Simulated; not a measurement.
The numbers below are computed, except where a source is named.
Db II, 104 electrons, occupied as [Rn] 5f14 6d2 7p2 (not the ground configuration). Level of theory: Dirac Kohn-Sham, PBE, spin-unpolarised, spherical densities, finite nucleus; open shells fill j = l - 1/2 first; Fermi nuclear charge, rms radius 5.96 fm (estimated from 0.836 A^(1/3) + 0.57 fm) (a radial shooting solver on a logarithmic mesh with Libxc functionals).

Normalised radial functions P(r) = r R(r) (large component), r in bohr:

```
   r/bohr * 6s1/2, o 5f7/2 (the largest magnitude, 1.15, reaches the edge; | marks zero, & curves that meet)
 0.001078                             o  *
 0.001757                             o  *
 0.002862                             o   *
 0.004662                             o   *
 0.007595                             o  *
  0.01237                             &
  0.02016                         *   o
  0.03283                        *    o
  0.05349                             |*o
  0.08714                             |     o *
    0.142                          *  |            o
   0.2312                    *        |            o
   0.3767                        o    |            *
   0.6137    o                       *|
   0.9997  *    o                     |
    1.629                *   o        |
    2.653                           & |
    4.322                             &
    7.041                             &
    11.47                             &
```

6s1/2: eigenvalue -93.636 eV, 5 radial nodes at r = 0.0118, 0.0507, 0.131, 0.286, 0.603 bohr, <r> = 1.11 bohr, 90 % of the charge inside 1.58 bohr. 5f7/2: eigenvalue -32.083 eV, 1 radial node at r = 0.341 bohr, <r> = 0.913 bohr, 90 % of the charge inside 1.43 bohr.

Time and hardware: the calculation behind this took 0.24 s of wall time on one thread (processor not recorded).
